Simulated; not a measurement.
Values are calculated unless marked as measured or tabulated.
Q: Bh, 107 electrons, occupied as [Rn] 5f14 6d5 7s1 7p1 (not the ground configuration). Code: a radial shooting solver on a logarithmic mesh with Libxc functionals. Model: scalar-relativistic Kohn-Sham, PBE, spin-polarised, spherical densities, point nucleus; open shells are filled with parallel spins first (spin-orbit coupling, left out, can overturn this in heavy ions). Some entries of the table are withheld. Estimate them.

orbital  occ.  eigenvalue (eV)  r(max) (bohr)
1s up       1        -170796.4       0.005884
1s down     1        -170796.4       0.005884
2s up       1        -34006.91        0.03729
2s down     1        -34006.79        0.03729
2p up       3        -26207.13        0.03390
2p down     3        -26207.02        0.03390
3s up       1        -8987.323         0.1073
3s down     1        -8987.282         0.1073
3p up       3        -6894.965         0.1147
3p down     3        -6894.923         0.1147
3d up       5        -5528.417        0.09468
3d down     5        -5528.338        0.09468
4s up       1        -2494.977         0.2379
4s down     1        -2494.878         0.2379
4p up       3        -1818.126         0.2632
4p down     3        -1818.036         0.2632
4d up       5        -1297.425         0.2657
4d down     5        -1297.317         0.2657
4f up       7        -795.4831         0.2251
4f down     7        -795.3816         0.2251
5s up       1        -613.0898         0.4777
5s down     1        -612.8548         0.4777
5p up       3        -391.8120         0.5431
5p down     3        -391.6106         0.5431
5d up       5        -206.9582         0.6002
5d down     5        -206.7550         0.6003
6s up       1        -100.2023         0.9732
6s down     1         -99.0876         0.9704
6p up       3              (1)          1.193
6p down     3              (2)          1.183
5f up       7         -37.7743         0.6863
5f down     7         -37.2127         0.6856
7s up       1          -9.6887          2.381
6d up       5          -7.0796            (3)
6d down     0          -3.5256            (4)
7p up       1          -2.4063          3.520

A: 
(1) 6p up eigenvalue (eV): -46.1250
(2) 6p down eigenvalue (eV): -43.8474
(3) 6d up r(max) (bohr): 1.666
(4) 6d down r(max) (bohr): 1.630

Cost: the run behind this took 0.5 s of wall time on one thread (processor not recorded).
